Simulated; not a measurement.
Species: the erbium ion Er19+. Configuration: [Kr] 4d10 4f3 (the NIST ground configuration).

Method: Dirac Kohn-Sham, PBE, spin-unpolarised, spherical densities, finite nucleus; open shells fill j = l - 1/2 first; Fermi nuclear charge, rms radius 5.2516 fm; computed with a radial shooting solver on a logarithmic mesh with Libxc functionals.

Energy parts (eV):
part                      energy
total                 -352851.73
kinetic                389745.82
electron-nucleus      -847959.70
Hartree                112449.71
exchange-correlation    -7087.56

Orbitals (lengths in bohr, moments of r in powers of bohr):
orbital  occ.  eigenvalue (eV)       <r^4>      <r>      <r^2>  small-component weight
1s1/2       2        -57791.13   8.647e-07  0.02037  0.0005680                6.48e-02
2s1/2       2        -10118.51   0.0001339  0.08591   0.008780                1.45e-02
2p1/2       2        -9661.654  0.00008197  0.07148   0.006332                1.45e-02
2p3/2       4        -8745.116   0.0001119  0.07877   0.007552                1.33e-02
3s1/2       2        -2657.924    0.005046   0.2247    0.05781                4.67e-03
3p1/2       2        -2457.536    0.004526   0.2144    0.05349                4.61e-03
3p3/2       4        -2264.625    0.005692   0.2280    0.06026                4.28e-03
3d3/2       4        -1921.598    0.003997   0.2010    0.04748                4.15e-03
3d5/2       6        -1879.507    0.004288   0.2052    0.04935                4.06e-03
4s1/2       2        -900.1744      0.1064   0.4926     0.2733                1.61e-03
4p1/2       2        -818.6912      0.1144   0.4974     0.2806                1.54e-03
4p3/2       4        -770.9330      0.1393   0.5234     0.3102                1.43e-03
4d3/2       4        -635.5688      0.1613   0.5327     0.3256                1.29e-03
4d5/2       6        -626.2018      0.1705   0.5406     0.3351                1.26e-03
4f5/2       3        -459.5339      0.2061   0.5466     0.3472                1.01e-03
4f7/2       0        -457.5553      0.2106   0.5500     0.3513                9.99e-04

The highest occupied level is 4f5/2 at -459.53 eV. The electron density at the nucleus is 8.723e+05 e/bohr^3.

Cost: the run behind this took 0.16 s on one thread (processor not recorded).
